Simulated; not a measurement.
`[SiH3]O[SiH2]O[SiH3]` → `O[SiH3]` + `[SiH]O[SiH3]` at 700 K and 1 bar (silylene formation by 1,1-elimination).

Computed with an electronic-structure code on PBE0-D4/def2-TZVP structures; ΔE is electronic, products minus reactants. CCSD(T)/CBS adds triple-zeta CCSD(T) − MP2 to the extrapolated MP2 energy (def2 sets, frozen cores). Each species was taken in one conformer, which may not be the lowest.

```json
{"species": "`[SiH3]O[SiH2]O[SiH3]`", "CCSD(T)/CBS energy (Eh)": "-1022.56830", "H − E (kJ/mol)": "305.1", "S (J/(mol·K))": "575.8"}
{"species": "`O[SiH3]`", "CCSD(T)/CBS energy (Eh)": "-366.69042", "H − E (kJ/mol)": "144.6", "S (J/(mol·K))": "321.7"}
{"species": "`[SiH]O[SiH3]`", "CCSD(T)/CBS energy (Eh)": "-655.75389", "H − E (kJ/mol)": "152.1", "S (J/(mol·K))": "389.4"}
```

H − E and S are ideal-gas, rigid-rotor, harmonic terms from PBE0-D4/def2-TZVP, for one conformer and one mirror image of each species. 1 Eh = 2625.50 kJ/mol, R = 8.31446 J/(mol·K).

**Question.** By hand: ΔE, ΔH, ΔS and ΔG.

**Answer.** ΔE = (-366.69042) + (-655.75389) − (-1022.56830) = 0.12399 Eh = 325.5 kJ/mol. Δ(H − E) = 144.6 + 152.1 − 305.1 = -8.4, so ΔH = 317.1 kJ/mol. ΔS = 321.7 + 389.4 − 575.8 = 135.3 J/(mol·K). ΔG = 317.1 − 700 × (135.3)/1000 = 222.4 kJ/mol.

**Question.** By hand: the equilibrium constant, and the temperature at which ΔG would vanish if ΔH and ΔS stayed fixed.

**Answer.** log₁₀ K = −ΔG/(RT ln 10) = -16.6. ΔG = 0 at ΔH/ΔS = 2344 K.

The number of gas molecules changes by +1, which sets the sign of ΔS. A doubt of 5 kJ/mol in ΔE shifts log₁₀ K by 0.4 here. Other conformers and mirror images would add mixing entropy, several J/(mol·K) or more a flexible species. Modes under 60 cm⁻¹, often nearly free rotors, make the harmonic entropy too high. These are equilibria of isolated gas molecules and say nothing of rates. Largest T1 diagnostic: 0.014 (customary marks: 0.02 for closed shells, 0.045 for open ones).

Wall-clock times of runs on species here (6 to 13 atoms): PBE0-D4/def2-TZVP relaxation (3 runs), 6 to 77 s each; PBE0-D4/def2-TZVP vibrational analysis (3 runs), 22 s to 4.2 min each. They ran on 2 to 4 threads of Arm Neoverse V1 (where recorded). Some hosts were shared with other jobs. The program was a development build.
